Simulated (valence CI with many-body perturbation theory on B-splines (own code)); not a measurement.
**Lr XLI: calculated level list**

Level of theory: relativistic CI+MBPT: three valence electrons over a frozen Dirac-Fock core [Kr] 4d10 4f14, a basis of 9 s, 9 p, 8 d, 6 f, 3 g, 1 h functions for each j, with the one-electron correlation potential Σ1, the two-electron term Σ2, the three-electron term Σ3, Breit, model QED; selected CI, second order for the rest, scaled by the run's own slope (own B-spline code, finite nucleus).

The last digits are not significant, and no measured levels were compared; by estimate large intervals hold to a few tenths of a per cent, small ones and those within an open d or f shell to about a per cent. The list stops below the first excitations out of the core.

Levels 1 to 7 of 7, with energies above the lowest level, (5s^2 5p1/2) J=1/2. "Leading %" is the weight of the configuration and term that name the level; weights of strongly mixed levels are sums over their largest components and can fall short, so below about 35 % the name and the second component can differ from the true leading terms, or belong to a minority configuration. In the jj column 3d3/2^4 stands for four electrons in 3d with j = 3/2. Lifetimes count E1, E2, E3, M1 and M2 decay at the calculated energies, and are blank where another channel may lead or the interval is too uncertain; long ones can be off by a factor of two.

```json
{"No.": "1", "Configuration": "5s²5p", "Term": "²P°", "J": "1/2", "E (cm⁻¹)": "0", "Leading %": "100", "Lifetime": "", "g": "0.660", "Leading jj": "5s^2 5p1/2 (100 %)"}
{"No.": "2", "Configuration": "5s5p²", "Term": "⁴P", "J": "1/2", "E (cm⁻¹)": "740220", "Leading %": "51", "Lifetime": "21.3 ps", "g": "2.090", "Leading jj": "5s 5p1/2^2 (99 %)"}
{"No.": "3", "Configuration": "5s²5p", "Term": "²P°", "J": "3/2", "E (cm⁻¹)": "1247200", "Leading %": "100", "Lifetime": "19.0 ns", "g": "1.330", "Leading jj": "5s^2 5p3/2 (100 %)"}
{"No.": "4", "Configuration": "5s5p²", "Term": "⁴P", "J": "3/2", "E (cm⁻¹)": "1902100", "Leading %": "89", "Lifetime": "50.6 ps", "g": "1.636", "Leading jj": "5s 5p1/2 5p3/2 (100 %)"}
{"No.": "5", "Configuration": "5s5p²", "Term": "²D", "J": "5/2", "E (cm⁻¹)": "1955900", "Leading %": "63", "Lifetime": "48.4 ps", "g": "1.343", "Leading jj": "5s 5p1/2 5p3/2 (99 %)"}
{"No.": "6", "Configuration": "5s5p²", "Term": "²D", "J": "3/2", "E (cm⁻¹)": "2022700", "Leading %": "60", "Lifetime": "853 fs", "g": "1.014", "Leading jj": "5s 5p1/2 5p3/2 (98 %)"}
{"No.": "7", "Configuration": "5s5p²", "Term": "²P", "J": "1/2", "E (cm⁻¹)": "2028400", "Leading %": "69", "Lifetime": "557 fs", "g": "1.284", "Leading jj": "5s 5p1/2 5p3/2 (99 %)"}
```

The ionisation energy to 5s² ¹S0 of the next ion comes out as 1637.7 eV (NIST: 1620 ± 80 eV (theoretical)). All 7 levels together are meant to be complete up to 2348800 cm⁻¹.

Cost: the calculation behind this took 86 s of wall time on one thread of Arm Neoverse V1. The host was shared, so the time is rough.
